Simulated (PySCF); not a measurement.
Spectra and structures to be paired. Level of theory: TDDFT CAM-B3LYP/def2-SVPD, vertical, gas phase, core orbitals frozen in the response (PySCF). Geometries: GFN2-xTB; one conformer of each isolated species. Triplets are in the Tamm–Dancoff approximation.

A. `CCCC` (C4H10)
B. `CCPCC` (C4H11P)
C. `C=P(C)(C)C` (C4H11P)
D. `Cc1cnn([SiH3])n1` (C3H7N3Si)

Lowest singlet levels (six at most, fewer where fewer were computed) with oscillator strengths:

1. 6.31 eV (f 0.039); 6.43 eV (f 0.103); 7.42 eV (f 0.113); 7.53 eV (f 0.011); 7.98 eV (f 0.000); 8.01 eV (f 0.118); T1 5.35 eV
2. 8.87 eV (f 0.000); 8.91 eV (f 0.000); 9.29 eV (f 0.000); 9.39 eV (f 0.005); 9.44 eV (f 0.052); 9.75 eV (f 0.050); T1 8.64 eV
3. 6.21 eV (f 0.000); 6.37 eV (f 0.235); 7.05 eV (f 0.004); 7.12 eV (f 0.012); 7.31 eV (f 0.023); 7.51 eV (f 0.005); T1 4.76 eV
4. 4.80 eV (f 0.078); 5.59 eV (f 0.001); 5.96 eV (f 0.075); 6.20 eV (f 0.091); 6.32 eV (f 0.001); 6.35 eV (f 0.021); T1 4.41 eV

Question: Match each spectrum to its molecule.

Answer: 1 = B, 2 = A, 3 = D, 4 = C.
- A: S1 at 8.87 eV, HOMO→LUMO (95%); Löwdin shares by element: HOMO carbon 74% (atoms not listed hold the other 26%); LUMO carbon 55% (atoms not listed hold the other 45%); HOMO -10.44 and LUMO 1.51 eV; point group C2h, 3 of its 6 listed states under f = 0.0005.
- B: S1 at 6.31 eV, HOMO→LUMO (85%), HOMO→LUMO+3 (11%); Löwdin shares by element: HOMO phosphorus 62%, carbon 22% or more, hydrogen 7% or more; LUMO carbon 24% or more, phosphorus 16%, hydrogen 9% or more (atoms not listed hold the other 50%); HOMO -8.06 and LUMO 1.29 eV; point group Cs, 1 of its 6 listed states under f = 0.0005.
- C: S1 at 4.80 eV, HOMO→LUMO (87%), HOMO→LUMO+3 (9%); Löwdin shares by element: HOMO carbon 55% or more, phosphorus 17%, hydrogen 15% or more; LUMO carbon 41% or more, hydrogen 9% or more (atoms not listed hold the other 50%); HOMO -6.41 and LUMO 1.01 eV; point group Cs.
- D: S1 at 6.21 eV, HOMO-2→LUMO (94%); Löwdin shares by element: HOMO carbon 41% or more, nitrogen 34% or more (atoms not listed hold the other 25%); LUMO nitrogen 60%, carbon 12% or more (atoms not listed hold the other 28%); HOMO -8.79 and LUMO 0.81 eV.
B and D have S1 within 0.11 eV of each other; their strongest listed levels stand at 8.01 eV (f 0.118) and 6.37 eV (f 0.235).

Time and hardware: 4 timed runs behind this (TDDFT CAM-B3LYP/def2-SVPD; inputs of 14 to 16 atoms) took 22 to 37 s of wall time each, on one thread of Arm Neoverse V1 or Arm Neoverse V2 (where recorded). Some hosts were shared with other jobs.
